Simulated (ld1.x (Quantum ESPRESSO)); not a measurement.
## Pseudopotential generation for zirconium (Zr): TM, PBE, fully relativistic.

- Element: Zr
- Generator: ld1.x (Quantum ESPRESSO) 7.5
- Type: norm-conserving Troullier–Martins (Kleinman–Bylander form)
- Functional: PBE
- Relativity: fully relativistic
- Frozen core: [Ar] 3d10
- Valence charge: 12
- Reference configuration: 4s2 4p6 4d2 5s1 5p1
- Partial waves: 4s (bound): rc 1.30 bohr; 4p (bound): rc 2.35 bohr; 4d (bound): rc 0.50 bohr
- Local potential: all-electron potential smoothed inside 0.85 bohr (lloc = -2)
- Core correction: none

Open shells are filled in proportion to 2j + 1 (rel_dist='average').

Occupied shells without a wave of their own: 5p, 5s. They enter only through the test configuration that unscreens the potential.

Does the generator finish with these settings?

No. ld1.x (Quantum ESPRESSO) 7.5 stopped with "run_pseudo: Errors in PS-KS equation": the pseudo-atom solver did not find the valence states with the expected number of nodes, which is the usual sign of a ghost state. The 4d radius of 0.50 bohr lies inside the outermost node of the all-electron wave at 0.58 bohr. Before that it printed "Warning: n=3, l=2 expected 0 nodes, found 1".

The run behind this lasted 1.1 s of wall time on one thread (processor not recorded).
